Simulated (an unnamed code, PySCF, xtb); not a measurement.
Breaking the In1–H2 bond in H5InSi (SMILES [SiH3][InH2]) (multiplicity 1 held, fragments rigid). Energies count from the point at 1.738 Å.
Geometry at that point (charge 0, multiplicity 1):
```xyz
7

In    -0.3267    -0.5521     0.0667
H      0.1466    -1.7044     1.2782
H     -1.6992    -0.9445    -0.9221
Si     0.9842     1.6663    -0.2068
H      0.7572     2.5307     0.9811
H      0.5786     2.4336    -1.4105
H      2.4442     1.4074    -0.2978
```

```
level                                   energy at R = 5.561 Å (kJ/mol)  cost
--------------------------------------  ------------------------------  ----
GFN2-xTB                                                         308.1     -
R-HF/3-21G                                                       631.6     -
U-HF/LANL2DZ                                                     227.6     -
R-HF/def2-TZVPP                                                  580.6     -
R-PBE/def2-TZVPP                                                 384.2    ×1
U-r2SCAN/def2-TZVPP                                              294.5     -
R-B3LYP/LANL2DZ                                                  463.5     -
U-B3LYP/LANL2DZ                                                  310.6     -
U-B3LYP/def2-TZVPP                                               298.9     -
R-wB97X-V/def2-TZVPP                                             556.3    ×2
R-MP2/def2-TZVPP                                                 439.0     -
U-MP2/def2-TZVPP                                                 289.1     -
R-CCSD/def2-TZVPP                                                338.9     -
U-CCSD/def2-TZVPP                                                300.8     -
R-CCSD(T)/def2-TZVPP                                             242.9   ×10
U-CCSD(T)/def2-TZVPP                                             301.1     -
CASSCF(2,2)/def2-TZVPP                                           272.3     -
SC-NEVPT2 on CASSCF(2,2)/def2-TZVPP                              290.9     -
FIC-MRCISD on CASSCF(2,2)/def2-TZVPP                             301.1     -
FIC-MRCISD+Q on CASSCF(2,2)/def2-TZVPP                           304.3     -
```

The rows run from 227.6 (U-HF/LANL2DZ) to 631.6 kJ/mol (R-HF/3-21G). In def2-TZVPP the value moves R-HF 580.6, R-MP2 439.0, R-CCSD 338.9, R-CCSD(T) 242.9, a shift of -337.7 from R-HF to R-CCSD(T). At this stretch R-CCSD ends too high and R-CCSD(T) too low, which is a failure of coupled cluster on a closed-shell reference and not the bond's true energy (U-CCSD(T) and FIC-MRCISD both give 301.1 kJ/mol).

R- and RO- levels are restricted; in cc, def2 and unpolarised 6-31G sets they are followed outwards from rest. Unrestricted levels (U-) break spin symmetry where that is lower. Active spaces are followed from a long bond inwards. Curves can end on different states.

Correlated levels freeze the cores. Filled d and f shells under p-block atoms count as core. Rows in 3-21G, LANL2DZ carry no dispersion term and start afresh at each structure; the Pople sets are all-electron and without relativity. LANL2DZ brings its own core potentials from Na on.

Doubts at one or more of the structures used: a restricted determinant that unrestricted orbitals would lower (R-HF/3-21G, R-HF/def2-TZVPP, R-PBE/def2-TZVPP, R-wB97X-V/def2-TZVPP, R-MP2/def2-TZVPP, R-CCSD/def2-TZVPP, R-CCSD(T)/def2-TZVPP); a spin-contaminated determinant (U-HF/LANL2DZ, U-r2SCAN/def2-TZVPP, U-B3LYP/LANL2DZ, U-B3LYP/def2-TZVPP, U-MP2/def2-TZVPP, U-CCSD/def2-TZVPP, U-CCSD(T)/def2-TZVPP); other coupled-cluster roots lie near (R-CCSD/def2-TZVPP, R-CCSD(T)/def2-TZVPP); T1 above 0.05 (R-CCSD/def2-TZVPP, R-CCSD(T)/def2-TZVPP).

Programs: unnamed code (Gaussian orbitals); PySCF for 3-21G rows, LANL2DZ rows; xtb for the GFN methods. Values without a source in brackets are computed. In def2 rows elements past Kr take small-core potentials, without spin–orbit coupling. The GFN methods have no spin term and hold the electronic entropy of 300 K.

Costs are rough ratios of core time to R-PBE/def2-TZVPP (about 6 s over the structures, on one shared machine); a dash marks a level with no comparable run of its own.

The unnamed code is a quantum-chemistry and plane-wave program.
